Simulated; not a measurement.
All-electron atom: the tungsten ion W4+ in [Xe] 4f14 5d2. All-electron calculation, Dirac Kohn-Sham, exchange-only LDA, spin-unpolarised, spherical densities, point nucleus; open shells fill j = l - 1/2 first. Program: a radial shooting solver on a logarithmic mesh with Libxc functionals.

Unscreened Slater integrals over Kohn-Sham orbitals (eV). Large and small components are both included. Empty in this configuration: 5d5/2.

F0(5d3/2,5d3/2): 14.836
F2(5d3/2,5d3/2): 7.8300
F0(5d3/2,4f7/2): 18.913
F2(5d3/2,4f7/2): 4.6649
G3(5d3/2,4f7/2): 1.6226
G5(5d3/2,4f7/2): 1.2632
F0(5d3/2,4f5/2): 18.944
F2(5d3/2,4f5/2): 4.5982
G1(5d3/2,4f5/2): 1.7987
G3(5d3/2,4f5/2): 1.5749
F0(5d3/2,5p3/2): 16.648
F2(5d3/2,5p3/2): 8.4063
G1(5d3/2,5p3/2): 10.259
G3(5d3/2,5p3/2): 6.3558
F0(5d3/2,5d5/2): 14.661
F2(5d3/2,5d5/2): 7.7383
G2(5d3/2,5d5/2): 7.7315
G4(5d3/2,5d5/2): 5.1475
F0(4f7/2,4f7/2): 41.152
F2(4f7/2,4f7/2): 19.855
F4(4f7/2,4f7/2): 12.517
F6(4f7/2,4f7/2): 9.0223
F0(4f7/2,4f5/2): 41.460
F2(4f7/2,4f5/2): 20.008
F4(4f7/2,4f5/2): 12.615
G2(4f7/2,4f5/2): 19.931
G4(4f7/2,4f5/2): 12.568
G6(4f7/2,4f5/2): 9.0601
F0(4f7/2,5p3/2): 23.881
F2(4f7/2,5p3/2): 7.5801
G2(4f7/2,5p3/2): 3.2995
G4(4f7/2,5p3/2): 2.6750
F0(4f7/2,5d5/2): 18.512
F2(4f7/2,5d5/2): 4.4514
F4(4f7/2,5d5/2): 2.1181
G1(4f7/2,5d5/2): 1.7267
G3(4f7/2,5d5/2): 1.5163
G5(4f7/2,5d5/2): 1.1844
F0(4f5/2,4f5/2): 41.774
F2(4f5/2,4f5/2): 20.167
F4(4f5/2,4f5/2): 12.717
F0(4f5/2,5p3/2): 23.939
F2(4f5/2,5p3/2): 7.4975
G2(4f5/2,5p3/2): 3.1964
G4(4f5/2,5p3/2): 2.6042
F0(4f5/2,5d5/2): 18.541
F2(4f5/2,5d5/2): 4.3869
F4(4f5/2,5d5/2): 2.0736
G1(4f5/2,5d5/2): 1.6570
G3(4f5/2,5d5/2): 1.4681
G5(4f5/2,5d5/2): 1.1496
F0(5p3/2,5p3/2): 19.521
F2(5p3/2,5p3/2): 10.547
F0(5p3/2,5d5/2): 16.385
F2(5p3/2,5d5/2): 8.1835
G1(5p3/2,5d5/2): 9.8451
G3(5p3/2,5d5/2): 6.1019
F0(5d5/2,5d5/2): 14.494
F2(5d5/2,5d5/2): 7.6584
F4(5d5/2,5d5/2): 5.0992

Time and hardware: the run behind this needed 0.16 s (wall time) on one thread (processor not recorded).
